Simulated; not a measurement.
Problem. Species: Pu XXXVIII. Configuration: [Kr] 4d10 4f11. Calculated with a radial shooting solver on a logarithmic mesh with Libxc functionals: non-relativistic Kohn-Sham, LB94 model potential, spin-polarised, spherical densities, point nucleus; open shells are filled with parallel spins first (spin-orbit coupling, left out, can overturn this in heavy ions); relativity is left out, which matters for an element this heavy. Some entries of the table are withheld. Estimate them.

orbital,occ.,eigenvalue (eV),<r^2> (bohr^2)
1s down,1,-106589.0,0.0003450
1s up,1,-106589.0,0.0003450
2s down,1,-19645.84,0.005283
2s up,1,-19645.63,0.005283
2p down,3,-19073.81,0.003874
2p up,3,-19073.65,0.003874
3s up,1,-5926.013,0.03151
3s down,1,-5924.379,0.03149
3p up,3,-5643.952,0.02869
3p down,3,-5642.634,0.02866
3d up,5,-5116.398,0.02162
3d down,5,-5115.785,0.02160
4s up,1,-2374.165,0.1348
4s down,1,-2369.235,0.1350
4p up,3,-2242.051,0.1338
4p down,3,-2237.067,0.1340
4d up,5,-1996.784,0.1290
4d down,5,-1991.676,0.1292
4f up,7,(1),(2)
4f down,4,(3),(4)
5s up,0,-1279.336,0.4293
5s down,0,-1277.344,0.4302
5p up,0,-1218.601,(5)
5p down,0,-1216.652,(6)

Solution. 
(1) 4f up eigenvalue (eV): -1662.083
(2) 4f up <r^2> (bohr^2): 0.1123
(3) 4f down eigenvalue (eV): -1657.102
(4) 4f down <r^2> (bohr^2): 0.1125
(5) 5p up <r^2> (bohr^2): 0.4409
(6) 5p down <r^2> (bohr^2): 0.4418

Cost: the calculation behind this took 0.35 s of wall time on one thread (processor not recorded).
